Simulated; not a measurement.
Program: an electronic-structure code.

input.yaml

```yaml
crystal:
  periodic: [false, false, false]
  atoms:
    - { symbol: C, position_ang: [-0.570375, 0.92542, -0.35899] }
    - { symbol: Si, position_ang: [0.089236, -0.650496, 0.404049] }
    - { symbol: S, position_ang: [2.154123, -0.764492, 0.929813] }
    - { symbol: S, position_ang: [1.326778, -1.933508, -0.768853] }
    - { symbol: H, position_ang: [-1.494306, 0.718508, -0.937535] }
    - { symbol: H, position_ang: [-0.821361, 1.662787, 0.431263] }
    - { symbol: H, position_ang: [0.189196, 1.36368, -1.034663] }
    - { symbol: H, position_ang: [-0.873301, -1.321889, 1.334916] }
basis:
  gaussian: { orbitals: def2-SVP }
hamiltonian:
  xc: pbe
neb:
  order_check: false
  images: 9
  f_tol: 0.03
  max_iterations: 8
  final_atoms:
    - { symbol: C, position_ang: [-0.56518451, 1.1345855, -0.42170679] }
    - { symbol: Si, position_ang: [-0.48948266, -0.10751922, 1.05624362] }
    - { symbol: S, position_ang: [1.77975664, -0.55446141, 1.01100678] }
    - { symbol: S, position_ang: [0.66057297, -1.85075416, -0.21351984] }
    - { symbol: H, position_ang: [-1.56846474, 1.09479092, -0.89826335] }
    - { symbol: H, position_ang: [-0.4576684, 2.15459236, 0.01262916] }
    - { symbol: H, position_ang: [0.21756503, 1.02156506, -1.19885371] }
  initial_path: idpp
```

Command:

```bash
$ dft run input.yaml --threads 2 --pin off --max-ram 3072MiB --backend cpu --events-out ev --progress --plain --runs-dir out
```

What happens when this is run?

The program refused the input.

```
Error: invalid value for `neb.final_atoms`: lists 7 atoms but crystal.atoms has 8 — the final endpoint must contain the same atoms in the same order
```

The PBE/def2-SVP path search behind this (8 atoms in its input) lasted 0.03 s of wall time on 2 threads of Intel Xeon Platinum 8488C (Sapphire Rapids). The host was shared, so the time is rough. The program was a development build.
